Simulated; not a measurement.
Isoelectronic series with 44 electrons, each ion in its NIST ground configuration. Method: scalar-relativistic Kohn-Sham, r2SCAN, spin-polarised, spherical densities, finite nucleus; open shells are filled with parallel spins first (spin-orbit coupling, left out, can overturn this in heavy ions); meta-GGA in the generalised Kohn-Sham scheme; Fermi nuclear charge, rms radius of each element as measured or else 0.836 A^(1/3) + 0.57 fm; computed with a radial shooting solver on a logarithmic mesh with Libxc functionals. Total energies (hartree) and mean radii <r> (bohr):

| ion | configuration | E (hartree) | 4d down | 4d up | 4p down |
|---|---|---|---|---|---|
| Ru | [Kr] 4d7 5s1 | -4531.39370 | 1.729 | 1.679 | 1.128 |
| Te8+ | [Kr] 4d8 | -6777.11102 | 0.9007 | 0.8980 | 0.8016 |
| Nd16+ | [Kr] 4d8 | -9538.0556 | 0.6474 | 0.6464 | 0.6148 |
| Er24+ | [Kr] 4d8 | -12839.4674 | 0.5108 | 0.5102 | 0.4986 |
| Os32+ | [Kr] 4d8 | -16716.4905 | 0.4230 | 0.4226 | 0.4188 |
| Po40+ | [Kr] 4d8 | -21215.6159 | 0.3612 | 0.3609 | 0.3603 |
| U48+ | [Kr] 4d8 | -26398.4029 | 0.3151 | 0.3149 | 0.3153 |
| Fm56+ | [Kr] 4d8 | -32351.4590 | 0.2792 | 0.2791 | 0.2796 |
| Hs64+ | [Kr] 4d8 | -39193.7148 | 0.2505 | 0.2504 | 0.2504 |

Time and hardware: 9 timed runs behind this needed 0.14 to 0.19 s of wall time each (median 0.15 s), on one thread (processor not recorded).
